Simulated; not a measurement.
Species: C2H6OSi, SMILES `C=C[SiH2]O` (charge 0, multiplicity 1).

**Question.** Give a relaxed geometry from CAM-B3LYP-D3(BJ)/def2-TZVPD.

**Answer.** Several could match; the one computed here: the end point of this relaxation (other conformers can exist; outside a Z-matrix the atoms follow the SMILES, hydrogens last).
Bond lengths (Å): C1–C2 1.326, C1–H5 1.084, C1–H6 1.084, C2–Si3 1.855, C2–H7 1.088, Si3–O4 1.647, Si3–H8 1.483, Si3–H9 1.476, O4–H10 0.959. Bond angles (°): C2–C1–H5 122.3, C2–C1–H6 121.5, H5–C1–H6 116.2, C1–C2–Si3 123.4, C1–C2–H7 118.0, Si3–C2–H7 118.6, C2–Si3–O4 111.3, C2–Si3–H8 108.9, C2–Si3–H9 110.9, O4–Si3–H8 110.8, O4–Si3–H9 105.8, H8–Si3–H9 109.1, Si3–O4–H10 119.2.
